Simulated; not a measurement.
Stepwise reaction of `O=C=NB(Cl)Cl` with hydrogen fluoride, as a gas-phase model of exchange steps in deposition or etching. ΔE in kJ/mol; ΔG adds harmonic PBE0-D4 terms to CCSD(T)/CBS, at 1 bar.

Program: an electronic-structure code. Geometries: PBE0-D4/def2-TZVP. ΔE: electronic, gas phase. CCSD(T)/CBS adds triple-zeta CCSD(T) − MP2 to the extrapolated MP2 energy (def2 sets, frozen cores). This one scheme is used for every species. Functionals use def2-TZVPP. B3LYP here is the variant with VWN-RPA as its local correlation; programs differ in this. Each species was taken in one conformer, which may not be the lowest.

```json
{"step": "2", "reaction": "`O=C=NB(F)Cl` + H–F → `O=C=NB(F)F` + HCl", "PBE-D4": "-53.1", "B3LYP-D4": "-62.7", "ωB97M-V": "-62.1", "CCSD(T)/CBS": "-57.3", "ΔG(500 K)": "-61.6"}
```

Q: Give the row of step 1, `O=C=NB(Cl)Cl` + H–F → `O=C=NB(F)Cl` + HCl. (Best estimate.)

A: The calculation gave: 
| step | reaction | PBE-D4 | B3LYP-D4 | ωB97M-V | CCSD(T)/CBS | ΔG(500 K) |
| --- | --- | --- | --- | --- | --- | --- |
| 1 | `O=C=NB(Cl)Cl` + H–F → `O=C=NB(F)Cl` + HCl | -52.5 | -61.9 | -62.6 | -55.4 | -58.6 |

Q: By hand: ΔE of the 2 steps together at CCSD(T)/CBS.

A: (-55.4) + (-57.3) = -112.7 kJ/mol, or -56.3 kJ/mol a step.

In ΔE the steps differ by no more than 1.9 kJ/mol. All are downhill at CCSD(T)/CBS. ΔG lies between -61.6 and -58.6 kJ/mol a step. PBE-D4 differs from CCSD(T)/CBS by 2.9 to 4.2 kJ/mol a step. Isolated molecules leave out the surface, adducts and barriers. Largest T1 diagnostic: 0.016.

Wall times of runs on species here (2 to 6 atoms): PBE-D4/def2-TZVPP single point (5 runs), 0.2 to 4.3 s each; B3LYP-D4/def2-TZVPP single point (5 runs), 0.25 to 8 s each; PBE0-D4/def2-TZVP relaxation (5 runs), 0.65 to 94 s each; PBE0-D4/def2-TZVP vibrational analysis (5 runs), 1.2 s to 3.2 min each. They ran on 2 to 4 threads of Arm Neoverse V2 (where recorded). Some hosts were shared, so the times are rough. The program was a development build.
